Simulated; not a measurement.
Saddle point of C$_{2}$H$_{10}$AlClHfO$_{4}$, singlet (C₂H₁₀AlClHfO₄ ([CH3][Al]1([CH3])[OH][Hf]([OH])([OH])([OH])[Cl]1) → CH₆AlClHfO₄ ([CH3][Al]([Cl])[O][Hf]([OH])([OH])[OH]) + CH₄; bonds formed: C2–H5; dative contacts that become bonds: Al1–O6; bonds broken: Al1–C2, Cl4–Hf7, H5–O6), PBE0-D4/def2-TZVP structure:

```
19
angstrom
Al 0.2698 -1.0219 0.5766
C 2.3092 -0.5686 0.2778
C -0.1675 -2.8977 0.3696
Cl -0.4756 -0.0269 2.3367
H 1.2048 0.0449 -0.4730
O 0.0419 0.1848 -0.7608
Hf -1.1148 1.8263 -0.7349
O -0.3151 3.0975 0.4898
O -1.0934 2.6261 -2.4888
O -2.8835 1.2553 -0.2336
H 2.5081 -0.6908 1.3510
H 2.8517 0.3472 0.0183
H 2.7758 -1.3969 -0.2584
H 0.2013 -3.2975 -0.5789
H 0.2605 -3.5006 1.1757
H -1.2507 -3.0488 0.3968
H -0.1239 3.1220 1.4258
H -1.4653 2.9173 -3.3151
H -3.5335 1.0284 0.4249
```

Energies are electronic, without zero-point energy. Barriers and step energies count from the start structure reached by relaxing down the imaginary mode; all methods use the PBE0-D4 structures, on which another method's saddle can fall below an end. Computed with an electronic-structure code (basis: def2-TZVPP, with def2-QZVPP for the basis limit); correlated methods freeze the cores. Core potentials replace the inner electrons of the atoms past krypton. B3LYP uses VWN-RPA correlation. Extrapolation: Hartree–Fock as exp(−7.88 √X), correlation as X^−2.97.

```json
{"method": "SPW92", "barrier (kJ/mol)": "94.7", "step energy (kJ/mol)": "1.4"}
{"method": "PBE-D4", "barrier (kJ/mol)": "100.6", "step energy (kJ/mol)": "-23.6"}
{"method": "BLYP-D4", "barrier (kJ/mol)": "108.6", "step energy (kJ/mol)": "-39.9"}
{"method": "r2SCAN-D4", "barrier (kJ/mol)": "113.0", "step energy (kJ/mol)": "-19.1"}
{"method": "B97M-V", "barrier (kJ/mol)": "131.3", "step energy (kJ/mol)": "-23.2"}
{"method": "PBE0-D4", "barrier (kJ/mol)": "117.8", "step energy (kJ/mol)": "-16.8"}
{"method": "B3LYP-D4", "barrier (kJ/mol)": "122.0", "step energy (kJ/mol)": "-32.7"}
{"method": "r2SCAN0-D4", "barrier (kJ/mol)": "?", "step energy (kJ/mol)": "-15.1"}
{"method": "BHLYP-D4", "barrier (kJ/mol)": "143.0", "step energy (kJ/mol)": "-25.4"}
{"method": "CAM-B3LYP-D4", "barrier (kJ/mol)": "128.3", "step energy (kJ/mol)": "-27.9"}
{"method": "wB97X-V", "barrier (kJ/mol)": "131.2", "step energy (kJ/mol)": "-19.7"}
{"method": "wB97M-V", "barrier (kJ/mol)": "132.2", "step energy (kJ/mol)": "-16.8"}
{"method": "B2PLYP", "barrier (kJ/mol)": "127.1", "step energy (kJ/mol)": "-32.8"}
{"method": "PBE-QIDH", "barrier (kJ/mol)": "130.4", "step energy (kJ/mol)": "-14.2"}
{"method": "RPA on PBE", "barrier (kJ/mol)": "138.8", "step energy (kJ/mol)": "-14.7"}
{"method": "HF", "barrier (kJ/mol)": "?", "step energy (kJ/mol)": "-42.0"}
{"method": "MP2", "barrier (kJ/mol)": "?", "step energy (kJ/mol)": "-19.1"}
{"method": "CCSD", "barrier (kJ/mol)": "145.0", "step energy (kJ/mol)": "-19.7"}
{"method": "CCSD(T)", "barrier (kJ/mol)": "137.4", "step energy (kJ/mol)": "-16.8"}
```

Problem. Fill in the withheld barriers. (An estimate is asked for; the value comes from the calculation.)

Solution. By the calculation: MP2 129.3; HF 174.5; r2SCAN0-D4 125.3 kJ/mol. Each is the energy of the saddle less that of the start structure, by the same method.

For comparison, the barrier by CCSD(T) at an estimated basis limit (MP2 extrapolated from triple and quadruple zeta, plus CCSD(T) − MP2 in triple zeta) is 133.2 kJ/mol.

The T1 diagnostic stays at or below 0.015.

The step is the kind of ligand exchange by which a precursor binds to a hydroxyl group, or is hydrolysed, in atomic layer deposition of oxides. Here a small cluster stands in for the surface site.

Labels in which every atom is bracketed show which atoms are joined, not bond orders.

For scale, one of the runs: CCSD(T)/def2-TZVPP, 466 basis functions, launched by `dft run in.yaml --threads 4 --pin off --events-out ev --progress --plain --max-ram 63488MiB --backend cuda --devices 0, --max-vram 37GiB`. Hardware: 4 CPU threads of an AMD EPYC 7R13 and a share of one NVIDIA H100, shared host. Wall time 51 s; peak host memory 1.2 GiB.
